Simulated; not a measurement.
Pa1.3+, 89.7 electrons, occupied as [Hg] 5f2 6p5.7 7s2 (fractional occupations, a model configuration). Calculated with a radial shooting solver on a logarithmic mesh with Libxc functionals: non-relativistic Kohn-Sham, PBE, spin-unpolarised, spherical densities, point nucleus; relativity is left out, which matters for an element this heavy.

X-ray form factor f0, the Fourier transform of the density (f0(0) = 89.7):

sin(theta)/lambda (1/angstrom)  f0 (electrons)
0.05                                    88.140
0.1                                     84.430
0.15                                    80.073
0.2                                     75.696
0.25                                    71.430
0.3                                     67.381
0.4                                     60.231
0.5                                     54.225
0.6                                     49.009
0.8                                     40.509
1                                       34.169
1.25                                    28.002
1.5                                     22.993
2                                       16.395

Timing: the calculation behind this took 0.19 s (wall time) on one thread (processor not recorded).
